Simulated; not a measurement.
One geometry of Co(OMe)2 (C₂H₆CoO₂), several levels of theory.

```yaml
crystal:
  periodic: [false, false, false]
  atoms:
    - {symbol: Co, position_ang: [0.038948, -0.005302, -0.004732]}
    - {symbol: O, position_ang: [0.091329, -0.888058, 1.452310]}
    - {symbol: C, position_ang: [0.099460, -1.593102, 2.632387]}
    - {symbol: H, position_ang: [-0.751217, -2.302071, 2.688846]}
    - {symbol: H, position_ang: [0.026589, -0.918937, 3.509715]}
    - {symbol: H, position_ang: [1.030905, -2.183968, 2.745506]}
    - {symbol: O, position_ang: [-0.025781, 0.879586, -1.459973]}
    - {symbol: C, position_ang: [-0.109201, 1.594371, -2.631238]}
    - {symbol: H, position_ang: [-1.064904, 2.152291, -2.700744]}
    - {symbol: H, position_ang: [-0.048485, 0.930791, -3.517505]}
    - {symbol: H, position_ang: [0.712357, 2.334390, -2.714581]}
basis:
  gaussian: {orbitals: def2-TZVP, initial_orbitals: start.molden}
magnetization: {spin_polarized: true, initial_magnetization: 3}
hamiltonian: {xc: r2scan, dispersion: d4}
scf: {omitted_lower_state_checks: [starts]}
output: {orbitals: {seedname: orbitals}}
```

The file start.molden holds the orbitals of an earlier run on this structure, at another level or in another basis.

```sh
$ dft run in.yaml --threads 4 --pin off --events-out ev --progress --plain --max-ram 8704MiB
```

Output, abridged:

```
Functional definition: r2SCAN
1380 factors; their error is unknown
mean field evaluation 1: about -43892.5453 eV, gradient 4.7e0 eV
mean field evaluation 2: about -43892.6670 eV, gradient 3.4e-1 eV
mean field evaluation 4: about -43892.6352 eV, gradient 3.4e-1 eV
mean field evaluation 8: about -43892.6355 eV, gradient 1.4e-3 eV
mean field evaluation 16: about -43892.6355 eV, gradient 1.1e-4 eV
mean field -43892.63554498 eV, -1613.0246047809 hartree, gradient 8.3e-6 eV, S^2 3.774538; 0 other end points of the search recorded, 0 dependent functions left out
reference -43892.63556597 eV, -1613.0246055524 hartree; 32, 29 occupied and 173, 176 virtual orbitals, 1380 factors
Total energy: -43892.67649160 eV, -1613.0261095417 hartree
Checks for a lower state left out: starts
```

Hardware: 4 threads of AMD EPYC 9R14 on a shared host. Wall time 22 s, peak host memory 0.61 GiB.

First input, but with `gaussian: {orbitals: def2-TZVPD, initial_orbitals: start.molden}` (abridged; 38 s):

```
Functional definition: r2SCAN
mean field evaluation 16: about -43892.7293 eV, gradient 3.1e-4 eV
mean field -43892.72931218 eV, -1613.0280506622 hartree, gradient 7.3e-6 eV, S^2 3.775341
Total energy: -43892.77026164 eV, -1613.0295555269 hartree
Checks for a lower state left out: starts
```

First input, but with `hamiltonian: {xc: pbe0, dispersion: d4}`, `output: {forces: true, orbitals: {seedname: orbitals}}` (abridged; 51 s):

```
Functional definition: PBE0
mean field evaluation 16: about -43882.7320 eV, gradient 4.6e-2 eV
mean field -43882.73204910 eV, -1612.6606580204 hartree, gradient 9.3e-11 eV, S^2 3.772101
Total energy: -43882.86955220 eV, -1612.6657111661 hartree
Atom 0 force    -0.000207     0.000778     0.000556 eV/Å
Atom 1 force     0.007391    -0.137925     0.228033 eV/Å
Atom 2 force     0.003564    -0.254176     0.425410 eV/Å
Atom 3 force     0.244475     0.232394    -0.067904 eV/Å
Atom 4 force     0.022212    -0.162535    -0.303181 eV/Å
Atom 5 force    -0.269356     0.199914    -0.081827 eV/Å
Atom 6 force    -0.011531     0.138248    -0.227975 eV/Å
Atom 7 force    -0.029135     0.258598    -0.421675 eV/Å
Atom 8 force     0.276843    -0.191207     0.071436 eV/Å
Atom 9 force    -0.012018     0.161015     0.304703 eV/Å
Atom 10 force    -0.232238    -0.245106     0.072424 eV/Å
Dipole moment:    -0.008495     0.001002     0.000898 e Å
Checks for a lower state left out: starts
```

First input, but with `gaussian: {orbitals: 6-31G, initial_orbitals: start.molden}`, `hamiltonian: {xc: hf}` (abridged; 1.8 s):

```
Functional definition: HF
mean field -43813.23792233 eV, -1610.1067959663 hartree, gradient 9.0e-6 eV, S^2 3.779131
Total energy: -43813.23792233 eV, -1610.1067959663 hartree
Checks for a lower state left out: starts
```

First input, but with `gaussian: {orbitals: def2-SVP, initial_orbitals: start.molden}`, `hamiltonian: {xc: {text: "exchange = 0.85*pbe_x + 0.15*exact_x\ncorrelation = pbe_c"}}` (abridged; 8.5 s):

```
Functional definition: unnamed
mean field -43870.01612270 eV, -1612.1933563442 hartree, gradient 6.1e-6 eV, S^2 3.766554
Total energy: -43870.01616613 eV, -1612.1933579404 hartree
Checks for a lower state left out: starts
```

As the first input, with `gaussian: {orbitals: def2-TZVPD, initial_orbitals: start.molden}`, `hamiltonian: {xc: pbe0, dispersion: d4}` (abridged; 25 s):

```
Functional definition: PBE0
mean field -43882.83411046 eV, -1612.6644087062 hartree, gradient 5.8e-6 eV, S^2 3.772481
Total energy: -43882.97161791 eV, -1612.6694620116 hartree
Checks for a lower state left out: starts
```

The first input with `gaussian: {orbitals: STO-3G, initial_orbitals: start.molden}`, `hamiltonian: {xc: hf}` (abridged; 1.2 s):

```
Functional definition: HF
mean field evaluation 16: about -43333.0803 eV, gradient 7.3e-6 eV
a density is far from that of the atoms, so the factors are made again for it
mean field -43333.08350435 eV, -1592.4614465660 hartree, gradient 6.1e-6 eV, S^2 4.395880
Total energy: -43333.08350435 eV, -1592.4614465660 hartree
Checks for a lower state left out: starts
```

Geometry: r2SCAN-D4/def2-SVP.

The 6-31G sets use Cartesian d functions. At HF/STO-3G the charge 0 quartet is spin-contaminated (final ⟨S²⟩ up to 4.40, 3.75 for a pure state).
